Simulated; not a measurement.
Values are calculated unless marked as measured or tabulated.
Po+, 83 electrons, occupied as [Hg] 6p3 (the NIST ground configuration). Level of theory: Dirac Kohn-Sham, PBE, spin-unpolarised, spherical densities, point nucleus; open shells fill j = l - 1/2 first (a radial shooting solver on a logarithmic mesh with Libxc functionals).

Unscreened Slater integrals over Kohn-Sham orbitals (hartree). Large and small components are both included.

F0(6p3/2,6p3/2): 0.32912
F2(6p3/2,6p3/2): 0.17776
F0(6p3/2,6p1/2): 0.34802
G2(6p3/2,6p1/2): 0.18145
F0(6p3/2,6s1/2): 0.37144
G1(6p3/2,6s1/2): 0.21511
F0(6p3/2,5d5/2): 0.40910
F2(6p3/2,5d5/2): 0.12241
G1(6p3/2,5d5/2): 0.042506
G3(6p3/2,5d5/2): 0.037122
F0(6p1/2,6p1/2): 0.37184
F0(6p1/2,6s1/2): 0.40249
G1(6p1/2,6s1/2): 0.26729
F0(6p1/2,5d5/2): 0.45532
G3(6p1/2,5d5/2): 0.057484
F0(6s1/2,6s1/2): 0.44438
F0(6s1/2,5d5/2): 0.52623
G2(6s1/2,5d5/2): 0.10875
F0(5d5/2,5d5/2): 0.75698
F2(5d5/2,5d5/2): 0.39703
F4(5d5/2,5d5/2): 0.26618

Time and hardware: the run behind this took 0.21 s (wall time) on one thread (processor not recorded).
